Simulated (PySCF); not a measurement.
Job file and geometry (Å, from GFN2-xTB) of an NMR shielding run on SMILES C#C[SiH2]O[SiH2]S[SiH2]S, C$_{2}$H$_{8}$OS$_{2}$Si$_{3}$, GIAO PBE0/pcSseg-1 NMR shielding, non-relativistic, gas phase (PySCF 2.14.0, density-fitted response routines); density fitting, a coarse starting grid and PySCF grid level 2 are the driver's defaults:

```
$ OMP_NUM_THREADS=1 python probes_run.py task.json out

{"job": {"kind": "nmr", "xc": "PBE0", "basis": "pcSseg-1"}, "charge": 0, "multiplicity": 1}
C      4.480299     0.756228    -0.807585
C      3.436025     1.263536    -0.494264
Si     1.833119     2.038504     0.015107
O      0.918973     0.837620     0.652191
Si    -0.019155    -0.455777     0.625674
S     -1.808801     0.094515    -0.416670
Si    -2.916133    -1.728392    -0.254953
S     -4.800019    -1.380540    -1.195786
H      5.393736     0.313470    -1.086306
H      2.017062     2.945461     1.144489
H      1.138899     2.586718    -1.146805
H     -0.349529    -0.747804     2.008920
H      0.608149    -1.539472    -0.112978
H     -3.137046    -2.055187     1.144233
H     -2.229761    -2.797948    -0.960695
H     -4.573416    -0.121989    -1.535502
```

Q: Write the output of this run.

A: 
```
coarse grid: 16344 points
cycle   1  E = -1820.0906607867  dE =  8.455e-01  |g| = 8.409e-01  |ddm| = 3.894e+00
cycle   2  E = -1819.9058812646  dE =  1.848e-01  |g| = 1.292e+00  |ddm| = 1.799e+00
cycle   3  E = -1820.2252138703  dE = -3.193e-01  |g| = 1.628e-01  |ddm| = 1.190e+00
cycle   4  E = -1820.2306265283  dE = -5.413e-03  |g| = 5.877e-02  |ddm| = 1.945e-01
cycle   5  E = -1820.2311114521  dE = -4.849e-04  |g| = 4.077e-02  |ddm| = 6.658e-02
cycle   6  E = -1820.2315194612  dE = -4.080e-04  |g| = 4.871e-03  |ddm| = 2.819e-02
cycle   7  E = -1820.2315249774  dE = -5.516e-06  |g| = 1.400e-03  |ddm| = 6.604e-03
final grid: 135872 points
cycle   8  E = -1820.2921417074  dE = -1.977e-05  |g| = 8.516e-03  |ddm| = 2.819e-02
cycle   9  E = -1820.2921287149  dE =  1.299e-05  |g| = 1.210e-02  |ddm| = 1.578e-02
cycle  10  E = -1820.2921547133  dE = -2.600e-05  |g| = 1.335e-03  |ddm| = 9.100e-03
cycle  11  E = -1820.2921550716  dE = -3.583e-07  |g| = 1.637e-04  |ddm| = 1.371e-03
cycle  12  E = -1820.2921550748  dE = -3.126e-09  |g| = 1.320e-04  |ddm| = 2.724e-04
cycle  13  E = -1820.2921550791  dE = -4.347e-09  |g| = 3.086e-05  |ddm| = 1.015e-04
cycle  14  E = -1820.2921550794  dE = -2.424e-10  |g| = 7.109e-06  |ddm| = 3.605e-05
converged SCF energy = -1820.2921550794

GIAO shielding tensors (ppm)
atom      isotropic    diamagn.    paramagn.     s11        s22        s33       span
  0 C       83.423     260.715    -177.292     -1.057      4.700    246.625    247.682
  1 C       98.785     259.512    -160.727     -1.401      8.951    288.805    290.206
  2 Si     401.042     879.728    -478.686    366.016    391.717    445.392     79.376
  3 O      300.474     400.849    -100.374    240.089    295.473    365.861    125.772
  4 Si     374.887     881.468    -506.582    347.447    367.211    410.003     62.556
  5 S      751.146    1063.739    -312.593    594.787    783.001    875.651    280.864
  6 Si     373.153     879.249    -506.097    359.254    360.298    399.906     40.652
  7 S      764.303    1055.762    -291.459    611.303    755.176    926.430    315.127
  8 H       29.658      33.025      -3.367     24.674     24.883     39.416     14.742
  9 H       26.524      27.258      -0.734     22.567     25.092     31.914      9.347
 10 H       26.431      29.542      -3.111     22.518     26.209     30.565      8.047
 11 H       26.227      30.919      -4.692     21.575     25.749     31.358      9.783
 12 H       26.070      32.275      -6.205     21.630     25.990     30.590      8.960
 13 H       26.408      28.700      -2.292     21.912     25.215     32.096     10.184
 14 H       26.383      29.267      -2.884     21.890     25.193     32.066     10.175
 15 H       31.351      31.343       0.008     22.412     29.830     41.812     19.400
```

Q: Turn these shieldings into chemical shifts. δ = σ(ref) − σ, references computed at the same level: TMS for ¹³C (σ = 186.93 ppm) and ²⁹Si (σ = 349.16 ppm) and ¹H (σ = 31.72 ppm); ¹⁷O (σ = 336.08 ppm) vs H2O; ³³S (σ = 503.73 ppm) vs CS2.

A: Averaging equivalent atoms: C 0: 103.5; C 1: 88.1; Si 6: -24.0; Si 4: -25.7; Si 2: -51.9; O 3: 35.6; S 5: -247; S 7: -261; H 11/12: 5.57; H 13/14: 5.32; H 9/10: 5.24; H 8: 2.06; H 15: 0.37 ppm. Experimental scales use liquid or dissolved standards, which lie at an offset from isolated H2O (liquid H2O: subtract about 36 ppm).

Size and cost of the density-fitted run: 211 basis functions, 45 s wall time on 1 thread of an Arm Neoverse V1, shared host; peak memory 0.91 GiB.
